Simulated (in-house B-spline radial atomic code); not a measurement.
# Rn7+: [Kr] 4d8 4f14 5s2 5p6 5d10 5f1 5g1 6s1 (an excited or competing configuration)

Level of theory: Dirac-Hartree-Fock, average of configuration, Fermi nucleus of rms radius 5.6915 fm; calculated with an all-electron radial atomic-structure program (B-spline basis).

Screening seen three ways: the hydrogenic charge with the same mean radius, Z_r = [3n² - l(l+1)]/(2<r>), the one with the same energy, Z_e = n√(-2ε), and Slater's rules. Values are occupation-weighted means over j. An effective charge above Z reflects the relativistic contraction of the inner shells.

```csv
shell,electrons,ε (eV),<r> (bohr),Z_r,Z_e,Slater
1s,2,-99242,0.01504,99.71,85.41,85.70
2s,2,-18360,0.06249,96.02,73.47,81.85
2p,6,-15804,0.05734,87.19,68.16,81.85
3s,2,-4692.3,0.1622,83.22,55.71,74.75
3p,6,-3947.2,0.1644,76.03,51.10,74.75
3d,10,-3137.7,0.1507,69.67,45.56,64.85
4s,2,-1263,0.3544,67.72,38.54,58.25
4p,6,-1008.9,0.3762,61.14,34.45,58.25
4d,8,-707.04,0.3953,53.12,28.84,47.55
4f,14,-382.98,0.3962,45.43,21.22,37.45
5s,2,-344.5,0.7566,49.56,25.16,30.05
5p,6,-264.01,0.839,43.50,22.03,30.05
5d,10,-162.64,0.9874,34.94,17.29,16.85
6s,1,-113.15,1.585,34.07,17.30,11.00
5f,1,-78.241,1.431,22.01,11.99,10.00
5g,1,-35.707,3.23,8.51,8.10,-
```

The least bound orbital is 5g7/2 at -35.7 eV, and it is also the most diffuse (<r> = 3.232 bohr). The part-filled 4d shell lies below the filled 5d shell in orbital energy.

Spin-orbit splittings of the orbital energies (j = l + 1/2 above j = l - 1/2 when positive): 2p 2755 eV, 3p 631.3 eV, 3d 131.1 eV, 4p 162.8 eV, 4d 30.75 eV, 4f 7.474 eV, 5p 36.61 eV, 5d 5.516 eV, 5f 0.3694 eV, 5g -0.01573 eV.

For the 1s electron the small component carries 10.9 % of the norm, the zero-frequency Breit interaction raises the level by 404.3 eV, self-energy by 267.8 eV, and vacuum polarisation lowers it by 60.72 eV.

The density falls to 0.001 bohr⁻³ at 4.16 bohr; Σ<r²> = 39.563 bohr² gives, by the non-relativistic formula and without the paramagnetism of open shells, a Langevin diamagnetic susceptibility of -31.33×10⁻⁶ cm³/mol.

Run time: the calculation behind this needed 1.8 s of wall time on one thread (processor not recorded).
